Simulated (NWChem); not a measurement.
System meant: GaH$_{3}$SCl$_{2}$; SMILES of its parts S.[Cl][GaH][Cl]

Input file for NWChem:

```
start job
memory heap 200 mb stack 900 mb global 1100 mb
geometry units angstroms noautoz
  Ga    -0.146581    -0.189880     0.642589
  H      0.102362    -0.308822     2.178897
  Cl     1.075534    -1.322336    -0.785330
  Cl    -2.146727     0.255300    -0.142762
  S      0.857717     2.140502    -0.045558
  H      1.443069     1.482730    -1.089931
  H     -0.300724     2.338112    -0.741886
end
basis spherical
  Ga library def2-svp
  H library def2-svp
  Cl library def2-svp
  S library def2-svp
end
dft
  odft
  mult 2
  xc xpbe96 cpbe96
  iterations 150
  mulliken
end
task dft energy
```

End of the output:

```
 ==============================================================================
                                 internuclear angles
 ------------------------------------------------------------------------------
        center 1       |       center 2       |       center 3       |  degrees
 ------------------------------------------------------------------------------
    2 H                |   1 Ga               |   3 Cl               |   120.82
    2 H                |   1 Ga               |   4 Cl               |   120.87
    3 Cl               |   1 Ga               |   4 Cl               |   112.30
    6 H                |   5 S                |   7 H                |    92.48
 ------------------------------------------------------------------------------
                            number of included internuclear angles:          4
 ==============================================================================

 Summary of "ao basis" -> "" (spherical)
 ------------------------------------------------------------------------------
       Tag                 Description            Shells   Functions and Types
 ---------------- ------------------------------  ------  ---------------------
 Ga                         def2-svp                12       32   5s4p3d
 H                          def2-svp                 3        5   2s1p
 Cl                         def2-svp                 8       18   4s3p1d
 S                          def2-svp                 8       18   4s3p1d

  pbe96 is a nonlocal functional; adding pw91lda local functional.

                                 NWChem DFT Module
                                 -----------------

 Summary of "ao basis" -> "ao basis" (spherical)
 ------------------------------------------------------------------------------
       Tag                 Description            Shells   Functions and Types
 ---------------- ------------------------------  ------  ---------------------
 Ga                         def2-svp                12       32   5s4p3d
 H                          def2-svp                 3        5   2s1p
 Cl                         def2-svp                 8       18   4s3p1d
 S                          def2-svp                 8       18   4s3p1d

  number of electrons :                   84
  multiplicity        :                    2
 ------------------------------------------------------------------------
  no. of electrons and multiplicity not compatible                  84
 ------------------------------------------------------------------------
 ------------------------------------------------------------------------
  current input line :
    25: task dft energy
 ------------------------------------------------------------------------
 ------------------------------------------------------------------------
 There is an error in the input file
 ------------------------------------------------------------------------
 For more information see the NWChem manual at https://nwchemgit.github.io

0: no. of electrons and multiplicity not compatible:Received an Error in Communication
```

### Question
Find the fault in this run and fix the input.

### Answer
The program refused the input. Cause: the multiplicity doesn't fit the number of electrons (an even count wants an odd multiplicity, and the reverse). This input runs:
```
start job
memory heap 200 mb stack 900 mb global 1100 mb
geometry units angstroms noautoz
  Ga    -0.146581    -0.189880     0.642589
  H      0.102362    -0.308822     2.178897
  Cl     1.075534    -1.322336    -0.785330
  Cl    -2.146727     0.255300    -0.142762
  S      0.857717     2.140502    -0.045558
  H      1.443069     1.482730    -1.089931
  H     -0.300724     2.338112    -0.741886
end
basis spherical
  Ga library def2-svp
  H library def2-svp
  Cl library def2-svp
  S library def2-svp
end
dft
  xc xpbe96 cpbe96
  iterations 150
  mulliken
end
task dft energy
```
It converges to -3243.85689 Ha (PBE/def2-SVP).
